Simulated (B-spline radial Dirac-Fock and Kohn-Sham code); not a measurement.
These are calculated numbers from a B-spline atomic structure program; the model is Dirac-Fock ΔSCF + Breit + QED. Correlation energy is missing from these numbers.

**Question.** Identify the element and charge state from the binding energies below (tabulated ground configuration; the least bound level is included).

| level | binding energy (eV) |
| --- | --- |
| 1s | 146810.9 |
| 2s | 29671.8 |
| 2p3/2 | 22628.7 |
| 3p1/2 | 8255.3 |
| 3d5/2 | 5863.3 |
| 4f7/2 | 1786.1 |
| 5p | 1365.6 |

**Answer.** Md³⁷⁺: Z = 101 with 64 electrons, [Kr] 4d10 4f14 5s2 5p2. The hydrogen-like estimate √(E/Ry) = 103.9 for the K level lies 2.9 above Z (screening lowers it, relativity raises it); the outermost level, at 1365.6 eV, fixes the charge.

**Question.** An atom or ion in its tabulated ground configuration has these computed binding energies (the last is its least bound level). Which is it?

```tsv
level	binding energy (eV)
K	56844.1
L1	13097.5
L2,3	12228.4
```

**Answer.** Tb⁵⁶⁺: Z = 65 with 9 electrons, [He] 2s2 2p5. The hydrogen-like estimate √(E/Ry) = 64.6 for the K level lies 0.4 below Z (screening lowers it, relativity raises it); the outermost level, at 12228.4 eV, fixes the charge.

**Question.** An atom or ion in its tabulated ground configuration has these computed binding energies (the last is its least bound level). Which is it?

| level | binding energy (eV) |
| --- | --- |
| K | 44763.1 |
| L1 | 8293.6 |
| M2 | 2497.9 |
| M3 | 2388.6 |
| M4 | 2101.6 |
| M5 | 2078.3 |
| N1 | 1236.9 |

**Answer.** Nd³¹⁺: Z = 60 with 29 electrons, [Ar] 3d10 4s1. The hydrogen-like estimate √(E/Ry) = 57.4 for the K level lies 2.6 below Z (screening lowers it, relativity raises it); the outermost level, at 1236.9 eV, fixes the charge.
